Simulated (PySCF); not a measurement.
Geometry (Å), X unknown:
```json
{"atom": "X1", "x": "0.00", "y": "0.00", "z": "-0.31"}
{"atom": "N2", "x": "0.00", "y": "-0.01", "z": "1.84"}
{"atom": "C3", "x": "-0.01", "y": "-0.01", "z": "2.99"}
{"atom": "H4", "x": "-0.02", "y": "-0.02", "z": "4.07"}
{"atom": "C5", "x": "0.00", "y": "0.01", "z": "-2.31"}
{"atom": "O6", "x": "0.00", "y": "0.01", "z": "-3.45"}
{"atom": "C7", "x": "2.05", "y": "-0.02", "z": "-0.33"}
{"atom": "O8", "x": "3.19", "y": "-0.03", "z": "-0.37"}
{"atom": "C9", "x": "-2.05", "y": "0.01", "z": "-0.33"}
{"atom": "O10", "x": "-3.19", "y": "0.02", "z": "-0.38"}
{"atom": "C11", "x": "0.02", "y": "2.05", "z": "-0.32"}
{"atom": "O12", "x": "0.02", "y": "3.19", "z": "-0.35"}
{"atom": "C13", "x": "-0.01", "y": "-2.05", "z": "-0.33"}
{"atom": "O14", "x": "-0.02", "y": "-3.19", "z": "-0.37"}
```

Total charge 0, multiplicity 1, PBE0-D3(BJ)/def2-SVP geometry.

GIAO shieldings of the other atoms, PBE0, x2c-TZVPall-2c with free s on X and pcSseg-1 elsewhere, two-component X2C with screened spin–orbit coupling, gas phase (PySCF).

```
         atoms  spin-free (ppm)  with spin–orbit (ppm)
            O6            -88.7                  -87.5
O8/O10/O12/O14            -86.6                  -85.8
            N2             -2.7                    6.4
            C3             63.3                   63.4
            C5            -37.8                  -32.5
 C7/C9/C11/C13            -32.5                  -28.7
            H4            27.70                  27.74
```

The difference holds spin–orbit coupling.

**Question.** What is X, and roughly what is its own shielding with spin–orbit coupling?

**Answer.** X is molybdenum (Mo); σ = 1477 ppm at X1. The compound is SMILES C#[N]->[Mo](<-[C-]#[O+])(<-[C-]#[O+])(<-[C-]#[O+])(<-[C-]#[O+])<-[C-]#[O+], C₆HMoNO₅.

Of two timed runs behind this (inputs of 14 atoms), the shorter took 3.9 min of wall time and the longer 15 min, on one thread of Arm Neoverse V1. The hosts were shared with other jobs.
